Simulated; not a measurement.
One change: `N/C([SiH3])=C\O` becomes `N/C(F)=C\O`.

PBE0-D4/def2-TZVP geometries, multiplicity 1. Each molecule was computed in one conformer, which needn't be the lowest.

```json
{"property": "HOMO–LUMO gap (B3LYP/def2-TZVPP) / eV", "`N/C([SiH3])=C\\O`": "6.61"}
{"property": "HOMO–LUMO gap (PBE0/def2-TZVPP) / eV", "`N/C([SiH3])=C\\O`": "7.05"}
{"property": "HOMO energy (B3LYP/def2-TZVPP) / eV", "`N/C([SiH3])=C\\O`": "-6.50"}
{"property": "size of the dipole moment (PBE/def2-TZVPP) / D", "`N/C([SiH3])=C\\O`": "1.54"}
{"property": "HOMO energy (PBE0/def2-TZVPP) / eV", "`N/C([SiH3])=C\\O`": "-6.71"}
{"property": "LUMO energy (PBE0/def2-TZVPP) / eV", "`N/C([SiH3])=C\\O`": "0.34"}
```

Question: What does the change do to each property? (Best estimate.)

Answer: Computed: 
```tsv
property	`N/C(F)=C\O`	shift
HOMO–LUMO gap (B3LYP/def2-TZVPP) / eV	6.54	-0.07
HOMO–LUMO gap (PBE0/def2-TZVPP) / eV	7.12	0.07
HOMO energy (B3LYP/def2-TZVPP) / eV	-6.19	0.31
size of the dipole moment (PBE/def2-TZVPP) / D	2.08	0.54
HOMO energy (PBE0/def2-TZVPP) / eV	-6.37	0.34
LUMO energy (PBE0/def2-TZVPP) / eV	0.75	0.41
```

With PBE0 the HOMO rises by 0.34 eV and the LUMO rises by 0.41 eV, so the gap widens by about 0.07 eV. PBE moves the HOMO by 0.48 eV and ωB97M-V by 0.27 eV. Dipoles are sizes alone; their direction can turn.

B3LYP here is the variant with VWN-RPA as its local correlation; programs differ in this.

Positive LUMOs are unbound, so they and the gaps depend on the basis.

Wall-clock times of runs on species here (9 to 12 atoms): PBE0-D4/def2-TZVPP single point (2 runs), 3.1 to 3.2 s each on 2 to 4 threads; wB97M-V/def2-TZVPP single point (2 runs), 12 s each on 2 to 4 threads; PBE0-D4/def2-TZVP relaxation (2 runs), 29 to 31 s each on 2 to 4 threads; PBE0-D4/def2-TZVP vibrational analysis, 2.5 min on 2 threads. The processor was Arm Neoverse V1. The hosts were shared with other jobs. The program was a development build.
